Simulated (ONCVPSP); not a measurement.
# How hard is this Hf ONCV potential?

Hf, optimised norm-conserving Vanderbilt (ONCV), made with ONCVPSP 4.0.1 (PBE, scalar-relativistic). Core [Kr] 4d10 4f14, reference 5s2 5p6 5d2 6s2. Waves: 5s+6s: rc 2.00 bohr, ncon 4, nbas 9, qcut 6.1 1/bohr, 2 projectors; 5p: rc 1.55 bohr, ncon 3, nbas 7, qcut 7.1 1/bohr, 2 projectors, debl 3 Ha; 5d: rc 3.20 bohr, ncon 4, nbas 9, qcut 5.2 1/bohr, 2 projectors, debl 3.9 Ha. Local part: polynomial inside 1.40 bohr (lpopt 5, dvloc0 1 Ha). Core correction: Teter function, fcfact 1.75, rcfact 1.25.

**Question.** For each optimised wave give the share of its norm inside rc, the residual kinetic energy above qcut (Ha) and the cutoffs (Ha) for errors of 10, 1, 0.1 and 0.01 mHa per electron.

**Answer.**

| wave | norm inside rc | residual KE | 10 mHa | 1 mHa | 0.1 mHa | 0.01 mHa |
| --- | --- | --- | --- | --- | --- | --- |
| 5s | 0.974 | 2.6e-06 | 6.9 | 12.2 | 15.1 | 17.1 |
| 6s | 0.085 | 4.8e-06 | 3.9 | 11.5 | 15.1 | 17.7 |
| 5p | 0.713 | 4.3e-05 | 10.0 | 19.1 | 23.4 | 68.0 |
| p projector 2 | 0.066 | 7.2e-05 | 7.8 | 19.5 | 24.6 | 53.7 |
| 5d | 0.766 | 6.6e-08 | 6.6 | 8.5 | 10.1 | 11.2 |
| d projector 2 | 0.209 | 8.5e-05 | 9.9 | 11.8 | 14.3 | 26.7 |

The occupied waves need 19 Ha and 23 Ha for 1 and 0.1 mHa. 1 of 4 tests not solved or not reliable.

Cost: the ONCVPSP run behind this took 5.1 s on one thread (processor not recorded).
